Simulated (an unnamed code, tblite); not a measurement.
Cost and result up the ladder for Al₇As₇ (14 atoms). The state is a singlet with charge 0. Geometry: PBE-D4/def2-SVP.

```
atom   x (Å)   y (Å)   z (Å)
 Al1  -1.637   1.612  -1.285
 Al2  -1.730  -1.358  -0.856
 Al3  -1.879  -0.167   1.539
 Al4   0.349  -1.882   1.806
 Al5   2.039   0.321   1.291
 Al6   1.020   1.943  -1.454
 Al7   1.889  -0.906  -1.086
 As8  -3.441   0.381  -0.318
 As9  -0.552   3.665  -1.503
As10  -1.852  -2.655   1.219
As11   2.582  -2.101   0.938
As12   3.176   1.206  -0.738
As13  -0.100  -0.424  -2.410
As14   0.136   0.364   2.857
```

The unnamed code on 2 threads of AMD EPYC 7R13 on a shared host and a share (18 GiB) of an NVIDIA H100 80GB HBM3; xTB runs through tblite. Times are rough, summed over both states, and most runs start from the orbitals of an earlier one. PBE0-D4/def2-TZVP serves as the yardstick here, not as an exact answer. The other state is a doublet.

The xTB rows come from tblite. LC-ωPBE has ω = 0.4 bohr⁻¹. Single mean-field runs in def2-TZVP are fitted with def2-universal-jkfit. HOMO above LUMO, or a gap near zero within one spin, warns that the state may not be the lowest or that an electron is smeared out.

Raw xTB energies of ions are shifted by several eV.

```tsv
level	functions	wall time
GFN1-xTB	126	-
GFN2-xTB	126	-
PBE0-D4/def2-TZVP (with forces)	595	53 s
LC-ωPBE/def2-TZVP	595	56 s
PBE-D4/def2-TZVP	595	57 s
```

(1) Estimate what each level gives for the vertical IE (eV).

Results:

(1) 
| level | vertical IE (eV) | difference from PBE0-D4/def2-TZVP (eV) | remarks |
| --- | --- | --- | --- |
| GFN1-xTB | 10.35 | 3.27 | – |
| GFN2-xTB | 9.80 | 2.72 | – |
| PBE0-D4/def2-TZVP (with forces) | 7.08 | 0.00 | – |
| LC-ωPBE/def2-TZVP | 7.05 | -0.03 | – |
| PBE-D4/def2-TZVP | 7.01 | -0.07 | gap within one spin near zero (+1 doublet) |
